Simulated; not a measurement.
All-electron atom: Ni22+ in [He] 2s2 2p2. Method: scalar-relativistic Kohn-Sham, PBE, spin-polarised, spherical densities, point nucleus; open shells are filled with parallel spins first; computed with a radial shooting solver on a logarithmic mesh with Libxc functionals.

Local quantities along the radius. ELF = 1/(1 + alpha^2) is the electron localisation function; alpha = (tau - tau_W)/tau_unif compares the Pauli kinetic energy density with that of the uniform gas (summed over spins). tau is taken from the large components.

r (bohr)	ELF	alpha
0.002775	1.000	0.006191
0.003079	1.000	0.006280
0.003444	1.000	0.006404
0.003821	1.000	0.006548
0.004274	1.000	0.006737
0.004781	1.000	0.006969
0.005305	1.000	0.007228
0.005934	1.000	0.007562
0.006637	1.000	0.007966
0.007364	1.000	0.008415
0.008237	1.000	0.008999
0.009213	1.000	0.009711
0.01022	1.000	0.01052
0.01143	1.000	0.01158
0.01269	1.000	0.01281
0.01419	1.000	0.01447
0.01587	1.000	0.01659
0.01761	1.000	0.01914
0.0197	0.999	0.02273
0.02204	0.999	0.02758
0.02445	0.999	0.03371
0.02735	0.998	0.04290
0.03059	0.997	0.05619
0.03394	0.995	0.07422
0.03796	0.989	0.1034
0.04212	0.979	0.1452
0.04712	0.955	0.2162
0.0527	0.901	0.3318
0.05848	0.798	0.5035
0.06541	0.615	0.7909
0.07316	0.408	1.205
0.08118	0.266	1.662
0.0908	0.190	2.062
0.1007	0.179	2.144
0.1127	0.226	1.853
0.126	0.349	1.365
0.1399	0.522	0.9577
0.1564	0.698	0.6582
0.175	0.811	0.4829
0.1942	0.866	0.3926
0.2172	0.895	0.3433
0.2429	0.903	0.3271
0.2695	0.899	0.3359
0.3015	0.878	0.3720
0.3345	0.839	0.4381
0.3741	0.758	0.5644
0.4185	0.614	0.7921
0.4643	0.418	1.179
0.5194	0.200	1.999
0.5809	0.065	3.795
0.6446	0.017	7.693
0.721	0.003	18.81
0.8064	0.000	53.55
0.8948	0.000	164.6

On this mesh the ELF has minima near r = 0.10 bohr, which separate the shells, and maxima near 0.24 (0.90).

Self-consistent cycle (total energy in hartree, residual of the potential): 1: -1097.112882, 2e+01; 2: -1097.921558, 1e+01; 3: -1098.632233, 8e-02; 4: -1098.632928, 3e-02; 5: -1098.632844, 5e-04; 6: -1098.632846, 2e-06; 7: -1098.632846, 8e-07; 8: -1098.632846, 4e-07; 9: -1098.632846, 2e-07; 10: -1098.632846, 1e-07; 11: -1098.632846, 7e-08; 12: -1098.632846, 1e-09.

Cost: the calculation behind this took 0.12 s of wall time on one thread (processor not recorded).
